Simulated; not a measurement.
Reactions of `FCC=C[SiH3]`.

Computed with an electronic-structure code on PBE0-D4/def2-TZVP structures; ΔE is electronic, products minus reactants. CCSD(T)/CBS is the MP2 limit (def2-TZVPP, def2-QZVPP) plus CCSD(T) − MP2 in def2-TZVPP, frozen cores. This one scheme is used for every species. Double bonds are as drawn, so ΔE can hold a change between cis and trans. DFT in def2-TZVPP. B3LYP here is the variant with VWN-RPA as its local correlation; programs differ in this. For Br, Sc, Se outer-core shells are correlated without core-valence functions, which leaves a few kJ/mol of doubt a bond. Scalar relativity is left out up to krypton. Each species was taken in one conformer, which may not be the lowest.

```tsv
reaction	CCSD(T)/CBS(def2) (kcal/mol)
`FC/C=C/[SiH3]` + `NB[SeH]` → `[SiH3]NB[SeH]` + `C=CCF`	?
`FC/C=C/[SiH3]` + HBr → `[SiH3]/C=C/Br` + fluoromethane	?
`FC/C=C/[SiH3]` + `C[SiH](N)S` → `C[SiH](S)N[SiH3]` + `C=CCF`	?
`FC/C=C/[SiH3]` + `O[SiH2]N[SiH3]` → `[SiH3]N[SiH2]O[SiH3]` + `C=CCF`	-24.7
`FC/C=C/[SiH3]` + `CC[SeH]` → `CC[Se][SiH3]` + `C=CCF`	-14.0
`FC/C=C/[SiH3]` + `[CH3][AlH][SH]` → `[CH3][AlH][S]CF` + `C=C[SiH3]`	7.4
`FC/C=C/[SiH3]` + `C[SiH3]` → `C[SiH2]/C=C/[SiH3]` + fluoromethane	-4.9
`FC/C=C/[SiH3]` + `[OH][Sc]([F])[Cl]` → `[F][Sc]([Cl])[O][SiH3]` + `C=CCF`	-26.0
`FC/C=C/[SiH3]` + `C=C(C)[SiH3]` → `C=C([SiH3])C[SiH3]` + `C=CCF`	1.8
`FC/C=C/[SiH3]` + `CC=S` → `CC(=S)CF` + `C=C[SiH3]`	-1.0
```

Task: Fill in the missing values. (Estimate.)

Result: The calculation gave: `FC/C=C/[SiH3]` + `NB[SeH]` → `[SiH3]NB[SeH]` + `C=CCF`: -9.9 kcal/mol; `FC/C=C/[SiH3]` + HBr → `[SiH3]/C=C/Br` + fluoromethane: +6.0 kcal/mol; `FC/C=C/[SiH3]` + `C[SiH](N)S` → `C[SiH](S)N[SiH3]` + `C=CCF`: -13.3 kcal/mol.

Largest T1 diagnostic: 0.016, for `CC=S`.

Wall-clock times of runs on species here (2 to 15 atoms): PBE0-D4/def2-TZVPP single point (24 runs), 0.5 to 5.5 s each on 2 to 4 threads, plus one NVIDIA H100 GPU for 2 of the runs; PBE0-D4/def2-TZVP vibrational analysis (17 runs), 3.5 s to 4.7 min each on 2 to 4 threads, plus one NVIDIA H100 GPU for one of the runs. They ran on various AMD EPYC, Arm Neoverse and Intel Xeon processors (where recorded). Some hosts and some GPUs were shared, so the times are rough. The program was a development build.
